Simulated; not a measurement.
Vertical singlet–triplet gap (eV) of eight silicon and germanium compounds: PBE beside PBE0, computed with an electronic-structure code for isolated molecules in the bases named; differences from unrounded values. The eight are the first of their class met in an unordered collection, after screening for sound electronic states; none was chosen by its value. Functionals give these values as differences of separate SCF runs (ΔSCF), EOM-CCSD as a root; each molecule has one DFT geometry for both levels.

```tsv
molecule	basis	PBE0	PBE	difference
Se(SeH)(OSiH3) (H₄OSe₂Si), SMILES [SeH][Se]O[SiH3]	def2-SVPD	3.16	3.05	-0.11
C2H9FOSi2, SMILES O[C@H]([SiH3])C[SiH2]F	def2-SVPD	6.18	5.70	-0.47
CH₉ClOSi₃, SMILES CO[Si@H]([SiH3])[SiH2]Cl	def2-SVPD	4.50	4.06	-0.44
3-silyloxypropanenitrile (C₃H₇NOSi), SMILES N#CCCO[SiH3]	def2-SVPD	6.70	6.20	-0.50
CH₅Ge₂N, SMILES [CH]1=[N][GeH2][GeH2]1	def2-SVPD	3.05	3.07	0.02
C2H4FNOSi, SMILES N#C[C@@H](F)[SiH2]O	def2-SVPD	5.79	5.26	-0.52
ClFH5NSi2, SMILES N[Si@H]([SiH2]F)Cl	def2-SVPD	5.41	4.99	-0.42
1-silylprop-2-en-1-one (C3H6OSi), SMILES O=C([SiH3])C=C	def2-SVPD	2.24	2.21	-0.02
```

PBE lies below PBE0 in 7 and above it in 1 of the eight; the mean signed difference is -0.31 and the largest -0.52 eV.
